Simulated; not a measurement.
Start from `COC(=O)C1CC1` and change one atom or group to get `CCCC(=O)OC`.

PBE0-D4/def2-TZVP geometries, multiplicity 1. Each molecule was computed in one conformer, which needn't be the lowest.

```csv
property,`COC(=O)C1CC1`
HOMO–LUMO gap (PBE/def2-TZVPP) / eV,5.39
HOMO energy (PBE0/def2-TZVPP) / eV,-7.76
HOMO energy (ωB97M-V/def2-TZVPP) / eV,-10.19
LUMO energy (ωB97M-V/def2-TZVPP) / eV,2.62
LUMO energy (PBE/def2-TZVPP) / eV,-0.73
HOMO–LUMO gap (PBE0/def2-TZVPP) / eV,8.14
```

**Question.** What does the change do to each property? (Estimate.)

**Answer.** The calculation gave: 
| property | `CCCC(=O)OC` | shift |
| --- | --- | --- |
| HOMO–LUMO gap (PBE/def2-TZVPP) / eV | 5.56 | 0.17 |
| HOMO energy (PBE0/def2-TZVPP) / eV | -7.93 | -0.17 |
| HOMO energy (ωB97M-V/def2-TZVPP) / eV | -10.39 | -0.20 |
| LUMO energy (ωB97M-V/def2-TZVPP) / eV | 2.50 | -0.12 |
| LUMO energy (PBE/def2-TZVPP) / eV | -0.70 | 0.03 |
| HOMO–LUMO gap (PBE0/def2-TZVPP) / eV | 8.38 | 0.24 |

With PBE0 the HOMO falls by 0.17 eV and the LUMO rises by 0.07 eV, so the gap widens by about 0.24 eV. PBE moves the HOMO by -0.14 eV and ωB97M-V by -0.20 eV.

Positive LUMOs are unbound, so they and the gaps depend on the basis.

Wall times of runs on species here (15 to 17 atoms): PBE0-D4/def2-TZVPP single point (2 runs), 2.5 s each; B97M-V/def2-TZVPP single point, 3 s; PBE0-D4/def2-TZVP relaxation (2 runs), 26 s to 1.8 min each; PBE0-D4/def2-TZVP vibrational analysis, 4.7 min. They ran on one NVIDIA H100 GPU, with 2 threads of AMD EPYC 7R13. The hosts and some GPUs were shared with other jobs. The program was a development build.
